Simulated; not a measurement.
The numbers below are computed, except where a source is named.
Question: The protactinium ion Pa+, configuration [Rn] 5f2 7s2. Code: a radial shooting solver on a logarithmic mesh with Libxc functionals. Model: Dirac Kohn-Sham, PBE, spin-unpolarised, spherical densities, point nucleus; open shells fill j = l - 1/2 first.

Spin-orbit splittings of the eigenvalues, e(l+1/2) - e(l-1/2), with zeta = 2 splitting/(2l+1) and mean radii in bohr:

shell  occ.  splitting (eV)  zeta (eV)  <r> j=l-1/2  <r> j=l+1/2
2p        6            3628       2418      0.04660      0.05670
3p        6           833.4      555.6       0.1406       0.1588
3d       10           170.0      67.98       0.1370       0.1424
4p        6           216.0      144.0       0.3242       0.3605
4d       10           39.82      15.93       0.3579       0.3688
4f       14           10.26      2.933       0.3597       0.3651
5p        6               ?          ?       0.7118       0.7911
5d       10           7.395      2.958       0.8919       0.9204
5f        2          0.7152     0.2043        1.541        1.589
6p        6           8.240      5.493        1.691        1.920

Estimate the 5p splitting.

Answer: 50.22 eV (zeta = 33.48 eV).

Timing: the run behind this needed 0.29 s on one thread (processor not recorded).
